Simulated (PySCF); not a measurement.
PySCF input (BP86/def2-TZVPD):

```python
from pyscf import gto, scf, dft

mol = gto.M(
    atom='''
    In    0.00000000    0.00000000    0.00000000
    O    -0.00000000   -0.00000000   -1.87774827
    O     0.00000000    0.00000000    1.87774827
    ''',
    basis='def2-tzvpd',
    ecp='def2-tzvp',
    charge=0,
    spin=1,
    symmetry='D2h',
    verbose=4,
)

mf = dft.UKS(mol, xc='bp86').density_fit(auxbasis='def2-universal-jkfit')
mf.grids.level = 3
mf.conv_tol = 1e-9
mf.max_cycle = 100
mf.max_memory = 1500
mf.kernel()
if not mf.converged:
    mf = mf.newton()
    mf.kernel(mf.make_rdm1())
mf.analyze()
```

End of the output:

```
Extra cycle  E= -340.671696573194  delta_E= 6.03e-12  |g|= 4.1e-06  |ddm|= 5.52e-06
converged SCF energy = -340.671696573194  <S^2> = 0.76503614  2S+1 = 2.01498
**** SCF Summaries ****
Total Energy =                        -340.671696573194140
Nuclear Repulsion Energy =             103.707838121752076
One-electron Energy =                 -748.537922388830566
Two-electron Energy =                  304.158387693884322
Two-electron Coulomb Energy =          338.059919557607259
DFT Exchange-Correlation Energy =      -33.901531863722937
HOMO-LUMO gap [eV] =                     0.304481196403198
Wave-function symmetry = B3g
alpha occupancy for each irrep:     Ag  B1g  B2g  B3g   Au  B1u  B2u  B3u
                                     6    1    2    2    0    4    2    2
beta  occupancy for each irrep:     Ag  B1g  B2g  B3g   Au  B1u  B2u  B3u
                                     6    1    2    1    0    4    2    2
**** MO energy ****
alpha MO #1 (B1u #1), energy= -18.8085602420905 occ= 1
alpha MO #2 (Ag #1), energy= -18.8085561885643 occ= 1
alpha MO #3 (Ag #2), energy= -4.53449913195844 occ= 1
alpha MO #4 (B2u #1), energy= -2.97803427774454 occ= 1
alpha MO #5 (B3u #1), energy= -2.97524325809825 occ= 1
alpha MO #6 (B1u #2), energy= -2.96826084216395 occ= 1
alpha MO #7 (Ag #3), energy= -0.898130789156497 occ= 1
alpha MO #8 (B1u #3), energy= -0.849904515228751 occ= 1
alpha MO #9 (Ag #4), energy= -0.739405430371718 occ= 1
alpha MO #10 (B1g #1), energy= -0.739392695899038 occ= 1
alpha MO #11 (B3g #1), energy= -0.737525476933853 occ= 1
alpha MO #12 (B2g #1), energy= -0.734141303746696 occ= 1
alpha MO #13 (Ag #5), energy= -0.696149815549557 occ= 1
alpha MO #14 (Ag #6), energy= -0.3778588736511 occ= 1
alpha MO #15 (B2u #2), energy= -0.322338281561904 occ= 1
alpha MO #16 (B1u #4), energy= -0.321774425629606 occ= 1
alpha MO #17 (B3g #2), energy= -0.300130627804326 occ= 1
alpha MO #18 (B3u #2), energy= -0.290048663950441 occ= 1
alpha MO #19 (B2g #2), energy= -0.264783240090879 occ= 1
alpha MO #20 (Ag #7), energy= -0.1323969950273 occ= 0
alpha MO #21 (B2u #3), energy= -0.0765476339042679 occ= 0
alpha MO #22 (B3u #3), energy= -0.0694470658606048 occ= 0
alpha MO #23 (Ag #8), energy= 0.016808635092012 occ= 0
alpha MO #24 (B1u #5), energy= 0.0184716235145501 occ= 0
alpha MO #25 (B1g #2), energy= 0.050138824929405 occ= 0
alpha MO #26 (Ag #9), energy= 0.050180209692758 occ= 0
alpha MO #27 (B3g #3), energy= 0.0598163459279928 occ= 0
alpha MO #28 (B2g #3), energy= 0.0614415117886565 occ= 0
alpha MO #29 (Ag #10), energy= 0.062916562063959 occ= 0
alpha MO #30 (B2u #4), energy= 0.0643349140252751 occ= 0
alpha MO #31 (B3u #4), energy= 0.0657557682381888 occ= 0
alpha MO #32 (B1u #6), energy= 0.109216235737463 occ= 0
alpha MO #33 (B2u #5), energy= 0.147560644099774 occ= 0
alpha MO #34 (B3u #5), energy= 0.149817670544209 occ= 0
alpha MO #35 (B1u #7), energy= 0.170208016176964 occ= 0
alpha MO #36 (Ag #11), energy= 0.17938074314171 occ= 0
alpha MO #37 (B3g #4), energy= 0.183246169709284 occ= 0
alpha MO #38 (B2g #4), energy= 0.186703314069642 occ= 0
alpha MO #39 (Ag #12), energy= 0.1998352736368 occ= 0
alpha MO #40 (B1g #3), energy= 0.202744296274968 occ= 0
alpha MO #41 (Ag #13), energy= 0.202932506000148 occ= 0
alpha MO #42 (Ag #14), energy= 0.271291879446835 occ= 0
alpha MO #43 (B3g #5), energy= 0.275036785965983 occ= 0
alpha MO #44 (B2g #5), energy= 0.279198102144569 occ= 0
alpha MO #45 (B1u #8), energy= 0.285738080531795 occ= 0
alpha MO #46 (Au #1), energy= 0.317007574172996 occ= 0
alpha MO #47 (B1u #9), energy= 0.3171196238481 occ= 0
alpha MO #48 (B2u #6), energy= 0.425255492719853 occ= 0
alpha MO #49 (B3u #6), energy= 0.427858057187856 occ= 0
alpha MO #50 (Ag #15), energy= 0.433907814435685 occ= 0
alpha MO #51 (B1g #4), energy= 0.434267517373956 occ= 0
alpha MO #52 (Ag #16), energy= 0.44840248206194 occ= 0
alpha MO #53 (B1u #10), energy= 0.459176416751781 occ= 0
alpha MO #54 (B3g #6), energy= 0.546356173495275 occ= 0
alpha MO #55 (B2u #7), energy= 0.54823714692424 occ= 0
alpha MO #56 (B2g #6), energy= 0.552736874944835 occ= 0
alpha MO #57 (B3u #7), energy= 0.553653454090899 occ= 0
alpha MO #58 (B2u #8), energy= 0.599380064654764 occ= 0
alpha MO #59 (B3u #8), energy= 0.613408237960781 occ= 0
alpha MO #60 (B2u #9), energy= 0.63249771393605 occ= 0
alpha MO #61 (B3u #9), energy= 0.632499774898359 occ= 0
alpha MO #62 (B1u #11), energy= 0.633093777444529 occ= 0
alpha MO #63 (Ag #17), energy= 0.668010328079372 occ= 0
alpha MO #64 (Au #2), energy= 0.767730299619854 occ= 0
alpha MO #65 (B1u #12), energy= 0.767739111847359 occ= 0
alpha MO #66 (B3g #7), energy= 0.777369983989282 occ= 0
alpha MO #67 (B2g #7), energy= 0.788720276571546 occ= 0
alpha MO #68 (B1u #13), energy= 0.791378418342606 occ= 0
alpha MO #69 (Ag #18), energy= 0.847794384937156 occ= 0
alpha MO #70 (B2u #10), energy= 0.937042426813173 occ= 0
alpha MO #71 (B1g #5), energy= 0.939011657468002 occ= 0
alpha MO #72 (Ag #19), energy= 0.939031585642088 occ= 0
alpha MO #73 (B3u #10), energy= 0.943666288245138 occ= 0
alpha MO #74 (B1u #14), energy= 1.01836607418574 occ= 0
alpha MO #75 (Ag #20), energy= 1.01847745652002 occ= 0
alpha MO #76 (B3g #8), energy= 1.06366611479502 occ= 0
alpha MO #77 (B2g #8), energy= 1.07017605339309 occ= 0
alpha MO #78 (Ag #21), energy= 1.21598093219164 occ= 0
alpha MO #79 (B1u #15), energy= 1.24063220653695 occ= 0
alpha MO #80 (Au #3), energy= 1.61787219175214 occ= 0
alpha MO #81 (B1u #16), energy= 1.61788943293307 occ= 0
alpha MO #82 (B1g #6), energy= 1.64845752158745 occ= 0
alpha MO #83 (Ag #22), energy= 1.64850962327978 occ= 0
alpha MO #84 (B3g #9), energy= 1.77064630788316 occ= 0
alpha MO #85 (B2g #9), energy= 1.79053776134523 occ= 0
alpha MO #86 (B2u #11), energy= 1.92730665498316 occ= 0
alpha MO #87 (B3u #11), energy= 1.94640435291132 occ= 0
alpha MO #88 (B1u #17), energy= 1.98229444878589 occ= 0
alpha MO #89 (B3u #12), energy= 2.04334769416961 occ= 0
alpha MO #90 (B2u #12), energy= 2.04334778421497 occ= 0
alpha MO #91 (Ag #23), energy= 2.11503332744299 occ= 0
alpha MO #92 (Au #4), energy= 2.12478630197454 occ= 0
alpha MO #93 (B1u #18), energy= 2.12482048805226 occ= 0
alpha MO #94 (B2u #13), energy= 2.32762647375889 occ= 0
alpha MO #95 (B3u #13), energy= 2.33181593584149 occ= 0
alpha MO #96 (B1u #19), energy= 2.39661819466755 occ= 0
alpha MO #97 (B2u #14), energy= 2.60892318881332 occ= 0
alpha MO #98 (B3u #14), energy= 2.63901758883657 occ= 0
alpha MO #99 (B3g #10), energy= 2.72500477280734 occ= 0
alpha MO #100 (B2g #10), energy= 2.75442112106373 occ= 0
alpha MO #101 (Ag #24), energy= 2.82687943411905 occ= 0
alpha MO #102 (B1u #20), energy= 2.94160111096108 occ= 0
[...]
```
